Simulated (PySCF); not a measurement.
**Dipole moment and polarisability of Ni(PH3)(CO)3**

Compound: Ni(PH3)(CO)3, C₃H₃NiO₃P (singlet state).
Geometry (PBE0-D3(BJ)/def2-SVP, Å), atoms numbered from 1 in this order:
```xyz
11
C3H3NiO3P angstrom
Ni    -0.0107   -0.0057   -0.6112
P      0.0207   -0.0127    1.5898
H      0.6467    1.0433    2.3078
H      0.6430   -1.0723    2.3061
H     -1.1880   -0.0103    2.3391
C      1.6963   -0.0154   -1.1461
O      2.7802   -0.0233   -1.5048
C     -0.8494    1.4885   -1.1296
O     -1.3712    2.4394   -1.4859
C     -0.8682   -1.4874   -1.1356
O     -1.4013   -2.4296   -1.4988
```

Level: wB97X-D/def2-SVPD (PySCF), static field, nuclei fixed, core orbitals frozen in the response. The polarisability tensor in these axes (au):

```
x    99.89  -0.01   0.15
y    -0.01 100.64  -0.01
z     0.15  -0.01  99.70
```

Question: Give the principal values, the mean and the anisotropy Δα = √{½[(α1 − α2)² + (α2 − α3)² + (α1 − α3)²]}.

Answer: Principal values 99.61, 99.97 and 100.64 au; mean 100.07 au = 14.83 Å³ = 16.50 × 10⁻⁴⁰ C²·m²/J; Δα = 0.90 au (1 % of the mean).

Question: What is the dipole moment, and where does it point?

Answer: (0.03, -0.01, 3.00) D, 3.00 D in size, pointing from the negative to the positive side. Measured along this direction, the outermost atoms are O9, O11 and O7 at the negative end and H5, H4 and H3 at the positive end.

Question: Find the Langevin capture rate constant for H3+ (3.023 u) meeting this molecule (175.917 u), k = 2.342 × 10⁻⁹ cm³/s × √(α in Å³ / reduced mass in u).

Answer: The reduced mass is 2.97 u, so k = 5.23 × 10⁻⁹ cm³/s. The formula leaves out the permanent dipole, which adds to the capture rate.

Question: What are the principal values of the traceless quadrupole moment, Θ = ½Σq(3rr − r²1), about the centre of nuclear charge?

Answer: -4.51, -4.33, 8.84 D·Å. The values depend on the origin, since the dipole doesn't vanish. The electronic extent ⟨r²⟩ about the same centre is 1443 bohr², a root-mean-square distance of 2.14 Å for the 88 electrons.

Question: How large is μ²/3kT at 298 K beside α?

Answer: In Gaussian units μ²/3kT = 72.97 Å³ against 14.83 Å³, a ratio of 4.92; the Debye molar polarisation (4π/3)N_A(α + μ²/3kT) is 221.5 cm³/mol, leaving out the vibrational part.

Geometry: PBE0-D3(BJ)/def2-SVP; no solvent, vibrations or thermal averaging.

The TDDFT wB97X-D/def2-SVPD run behind this (11 atoms in its input) needed 86 s of wall time on one thread of Arm Neoverse V2, with a peak memory of 0.98 GiB. The host was shared, so the time is rough.
